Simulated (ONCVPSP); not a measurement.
# Logarithmic derivatives: Nd, ONCV

ONCVPSP 4.0.1 input, shortened (lines: element, Z, core and valence counts, functional; n l f; lmax; l rc ep ncon nbas qcut; lloc lpopt rc5 dvloc0; l nproj debl; icmod fcfact rcfact), PBE, fully relativistic:

```
  Nd 60.00   10    4        4      upf
    1    0    2.00
    2    0    2.00
    2    1    6.00
    3    0    2.00
    3    1    6.00
    3    2   10.00
    4    0    2.00
    4    1    6.00
    4    2   10.00
    4    3    3.00
    5    0    2.00
    5    1    6.00
    5    2    1.00
    6    0    2.00
    2
    0    2.20    0.00    3    7    5.40
    1    2.75    0.00    3    8    4.20
    2    2.80    0.00    4    8    4.50
    4    5    1.95    6.00
    0    2    3.60
    1    2    2.80
    2    1    0.40
    0    0.00    0.00
```

Open shells are filled in proportion to 2j + 1.

The phase is arctan(r·R′/R) of the radial function R(r), unwrapped; energies in Ha, scanned from -3 to 5 Ha. A pole is an energy at which the radial function vanishes at the test radius. The pseudo phase is shifted by a multiple of π to meet the all-electron one at the reference energy, and phase errors are pseudo minus all-electron; the curves can meet again beyond the range given. Levels narrower than the energy grid can be missing from the lists of poles.

```
channel  radius (bohr)  reference energy (Ha)  poles, all-electron  poles, pseudo  unbroken range about the reference energy with phases within 0.05 rad  phase error 1 Ha above the reference energy (rad)
      s           2.23                  -0.14          -1.28, 4.17    -1.28, 4.05                                                        the whole range                                             -0.003
   p3/2           2.80                  -0.87          -0.72, 2.48    -0.72, 2.47                                                              below 3.8                                             -0.008
   p1/2           2.80                  -0.99          -0.87, 2.28    -0.87, 2.28                                                              below 3.8                                             -0.004
   d5/2           2.85                  -0.10           0.37, 3.45     0.37, 3.47                                                        the whole range                                             -0.002
   d3/2           2.85                  -0.11           0.34, 3.40     0.34, 3.46                                                              below 4.8                                             +0.001
```

Phases in the d5/2 channel:

```csv
E (Ha),all-electron,pseudo
-2.98,1.397,1.397
-2.76,1.389,1.389
-2.54,1.379,1.379
-2.32,1.367,1.367
-2.10,1.353,1.353
-1.88,1.336,1.335
-1.66,1.314,1.313
-1.44,1.285,1.284
-1.22,1.244,1.244
-1.00,1.182,1.181
-0.78,1.072,1.072
-0.56,0.827,0.827
-0.34,0.067,0.067
-0.12,-1.003,-1.003
0.10,-1.383,-1.383
0.32,-1.545,-1.545
0.54,-1.650,-1.650
0.76,-1.746,-1.747
0.98,-1.869,-1.871
1.20,-2.090,-2.096
1.42,-2.664,-2.683
1.64,-3.729,-3.745
1.86,-4.232,-4.237
2.08,-4.423,-4.425
2.30,-4.520,-4.521
2.52,-4.580,-4.581
2.74,-4.623,-4.622
2.96,-4.655,-4.655
3.18,-4.683,-4.682
3.40,-4.707,-4.705
3.62,-4.729,-4.728
3.84,-4.753,-4.750
4.06,-4.777,-4.773
4.28,-4.806,-4.800
4.50,-4.843,-4.834
4.72,-4.896,-4.880
4.94,-4.982,-4.950
```

Time and hardware: the ONCVPSP run behind this needed 7.4 s on one thread (processor not recorded).
